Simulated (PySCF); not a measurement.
hexane (C6H14), SMILES CCCCCC. Atoms are numbered in the order given.

```xyz
20

C      2.8576     0.9007    -0.3528
C      1.8475     0.0450     0.4026
C      0.4542     0.0625    -0.2220
C     -0.5611    -0.7886     0.5380
C     -1.9462    -0.8622    -0.1088
C     -2.6738     0.4766    -0.1917
H      2.9710     0.5569    -1.3944
H      2.5384     1.9557    -0.3888
H      3.8527     0.8700     0.1182
H      2.2081    -0.9992     0.4552
H      1.7773     0.3893     1.4513
H      0.1025     1.1092    -0.2812
H      0.5180    -0.2928    -1.2693
H     -0.6603    -0.3997     1.5701
H     -0.1585    -1.8132     0.6414
H     -1.8490    -1.2933    -1.1229
H     -2.5659    -1.5762     0.4623
H     -2.7685     0.9395     0.8053
H     -3.6898     0.3556    -0.5994
H     -2.1454     1.1938    -0.8398
```

Coordinates come from a r2SCAN-D4/def2-SVP optimisation. Other conformers were not sampled.

Computed with CAM-B3LYP/def2-TZVP (PySCF).

ESP charges are fitted to the potential on shells at 1.4 to 2.0 van der Waals radii. Atomic charges (e):

```tsv
atom	IAO	Löwdin	ESP fit	meta-Löwdin
C1	-0.40	?	-0.47	-0.32
C2	-0.23	?	0.14	-0.17
C3	-0.24	-0.27	0.10	-0.18
C4	-0.24	-0.28	-0.23	-0.18
C5	-0.23	?	0.20	-0.17
C6	-0.40	?	-0.36	-0.32
H7	0.13	?	0.10	0.10
H8	0.13	?	0.11	0.10
H9	0.13	?	0.12	0.11
H10	0.12	0.13	0.00	0.09
H11	0.12	0.13	-0.01	0.09
H12	0.12	0.13	0.01	0.09
H13	0.11	0.14	0.00	0.09
H14	0.12	0.14	0.05	0.09
H15	0.12	0.14	0.03	0.09
H16	0.12	0.13	-0.02	0.09
H17	0.13	0.13	-0.01	0.10
H18	0.13	?	0.09	0.10
H19	0.14	?	0.08	0.11
H20	0.13	?	0.07	0.10
```

Fill in the missing entries. (An estimate is asked for; the answer gives what the named calculation found.)


- C1, Löwdin: -0.32
- C2, Löwdin: -0.30
- C5, Löwdin: -0.30
- C6, Löwdin: -0.32
- H7, Löwdin: 0.12
- H8, Löwdin: 0.12
- H9, Löwdin: 0.12
- H18, Löwdin: 0.12
- H19, Löwdin: 0.12
- H20, Löwdin: 0.12

Computed Mayer and Wiberg (Löwdin basis) orders of the bonds:
```tsv
bond	Mayer	Wiberg
C1–C2	0.96	1.29
C2–C3	0.97	1.22
C3–C4	0.95	1.21
C4–C5	0.97	1.23
C5–C6	0.95	1.29
C1–H7	0.98	0.91
C1–H8	0.98	0.91
C1–H9	0.98	0.91
C2–H10	0.97	0.85
C2–H11	0.97	0.85
C3–H12	0.97	0.84
C3–H13	0.97	0.84
C4–H14	0.98	0.84
C4–H15	0.97	0.84
C5–H16	0.98	0.85
C5–H17	0.98	0.85
C6–H18	0.97	0.91
C6–H19	0.98	0.91
C6–H20	0.98	0.91
```
